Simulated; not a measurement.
Reaction (formal exchange of groups at a B–C bond): `BCBS` + `C[SiH3]` → `[SiH3]CBS` + `BC`

Program: an electronic-structure code. Geometries: PBE0-D4/def2-TZVP. ΔE: electronic, gas phase. CBS: MP2 limit from def2 TZ/QZ plus the TZ coupled-cluster correction, frozen cores. This one scheme is used for every species. DFT in def2-TZVPP. B3LYP here is the variant with VWN-RPA as its local correlation; programs differ in this. HSE06 is defined as in plane-wave codes. Each species was taken in one conformer, which may not be the lowest.

| level | ΔE (kJ/mol) | difference from CCSD(T)/CBS |
| --- | --- | --- |
| PBE-D4 | 3.1 | 1.3 |
| revPBE-D4 | 3.1 | 1.3 |
| BLYP-D4 | 2.2 | 0.4 |
| r2SCAN-D4 | 2.7 | 0.9 |
| B97M-V | 2.2 | 0.4 |
| PBE0-D4 | 1.8 | 0.0 |
| B3LYP-D4 | 1.2 | -0.6 |
| r2SCANh-D4 | 2.3 | 0.5 |
| r2SCAN0-D4 | 1.8 | 0.0 |
| HSE06-D4 | 1.8 | 0.0 |
| BHLYP-D4 | -0.3 | -2.1 |
| CAM-B3LYP-D4 | 1.5 | -0.3 |
| ωB97X-V | 1.8 | 0.0 |
| ωB97M-V | 1.7 | -0.1 |
| B2PLYP | 3.0 | 1.2 |
| PBE-QIDH | 2.2 | 0.4 |
| PBE | 4.6 | 2.8 |
| revPBE | 5.0 | 3.2 |
| BLYP | 4.9 | 3.1 |
| r2SCAN | 3.2 | 1.4 |
| PBE0 | 3.2 | 1.4 |
| r2SCANh | 2.8 | 1.0 |
| r2SCAN0 | 2.4 | 0.6 |
| HSE06 | 3.2 | 1.4 |
| BHLYP | 2.3 | 0.5 |
| CAM-B3LYP | 3.1 | 1.3 |
| RPA@PBE/def2-TZVPP | 2.9 | 1.1 |
| HF/def2-SVP | 1.6 | -0.2 |
| MP2/def2-SVP | 4.3 | 2.5 |
| CCSD/def2-SVP | 4.2 | 2.4 |
| CCSD(T)/def2-SVP | 4.9 | 3.1 |
| MP2/def2-TZVPP | 2.0 | 0.2 |
| SCS-MP2/def2-TZVPP | 1.9 | 0.1 |
| CCSD/def2-TZVPP | 2.1 | 0.3 |
| CCSD(T)/def2-TZVPP | 2.4 | 0.6 |
| HF/def2-QZVPP | 1.0 | -0.8 |
| MP2/def2-QZVPP | 1.6 | -0.2 |
| SCS-MP2/def2-QZVPP | 1.7 | -0.1 |
| HF/CBS(def2) | 1.1 | -0.7 |
| MP2/CBS(def2) | 1.3 | -0.5 |
| CCSD(T)/CBS | 1.8 | 0 |

Q: What do rigid-rotor, harmonic-oscillator terms from PBE0-D4/def2-TZVP frequencies (298.15 K, 1 bar) make of the CCSD(T)/CBS value? (Best estimate.)

A: Computed: ΔZPE = -1.9 kJ/mol, ΔH = +0.6 kJ/mol, ΔS = 7 J/(mol·K), ΔG = -1.6 kJ/mol. Modes under 50 cm⁻¹ make the entropy rough.

Largest T1 diagnostic among the species: 0.014.

Leaving LDA and LC-ωPBE aside and taking each functional with its dispersion term where it has one, the values spread over 3.4 kJ/mol, from BHLYP-D4 to PBE-D4. At CCSD(T), def2-SVP lies +3.1 kJ/mol from the extrapolated value and def2-TZVPP +0.6 kJ/mol.

CCSD(T)/CBS has its own doubt, a few kJ/mol and more with outer-core shells, so smaller differences from it don't rank the levels.

Wall times of runs on species here (7 to 11 atoms): revPBE-D4/def2-TZVPP single point (4 runs), 0.65 to 8.6 s each; LC-wPBE/def2-TZVPP single point (4 runs), 0.75 to 12 s each; r2SCAN-D4/def2-TZVPP single point (4 runs), 1.4 to 15 s each; r2SCANh-D4/def2-TZVPP single point (4 runs), 1.2 to 12 s each; wB97M-V/def2-TZVPP single point (4 runs), 2.7 to 32 s each; PBE0-D4/def2-TZVP vibrational analysis (4 runs), 18 s to 5.5 min each. They ran on 2 to 4 threads of various Arm Neoverse and Intel Xeon processors (where recorded). Some hosts were shared, and the program was a development build.
